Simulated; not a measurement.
Species: Ge+. Configuration: [Ar] 3d10 4s2 4p1.

All-electron calculation, scalar-relativistic Kohn-Sham, PBEsol, spin-unpolarised, spherical densities, finite nucleus; Fermi nuclear charge, rms radius 4.0742 fm. Program: a radial shooting solver on a logarithmic mesh with Libxc functionals.

Energy parts (eV):
total: -57062.478
kinetic: 58090.234
electron-nucleus: -137299.697
Hartree: 24261.603
exchange-correlation: -2114.618

Orbitals (lengths in bohr, moments of r in powers of bohr; <r^-3> diverges for s and p1/2):
| orbital | occ. | eigenvalue (eV) | <r^-3> | <1/r> | <r^4> |
|---|---|---|---|---|---|
| 1s | 2 | -10961.00 | - | 32.36 | 0.00002280 |
| 2s | 2 | -1379.677 | - | 7.101 | 0.004705 |
| 2p | 6 | -1207.145 | 993.5 | 6.964 | 0.003448 |
| 3s | 2 | -177.1590 | - | 2.282 | 0.3276 |
| 3p | 6 | -124.4715 | 134.6 | 2.129 | 0.4243 |
| 3d | 10 | -38.3381 | 14.19 | 1.782 | 1.183 |
| 4s | 2 | -19.8932 | - | 0.6456 | 35.85 |
| 4p | 1 | -11.2569 | 7.829 | 0.5084 | 95.87 |

The highest occupied level is 4p at -11.257 eV. For comparison, the ionisation energy in NIST's Atomic Spectra Database is 15.935 eV (measured). In exact Kohn-Sham theory the highest level is minus the ionisation energy, but local and semilocal functionals leave it too shallow, through self-interaction and a potential that decays too fast; potentials with the right tail come closer. The density falls to 0.001 e/bohr^3 at r = 3.93 bohr. Summed over all electrons, <r^2> = 28.06 bohr^2, which gives a Langevin (diamagnetic) susceptibility term of -22.2 x 10^-6 cm^3/mol. The electron density at the nucleus is 3.203e+04 e/bohr^3 (large components only).

Run on one thread of a shared host, so times are rough (Arm Neoverse V2): 0.08 s of CPU time, 0.08 s wall, 14 iterations on 2259 mesh points.

Beside tabulated values, note that spin-unpolarised runs miss the spin-polarisation part of the exchange energy of open shells.
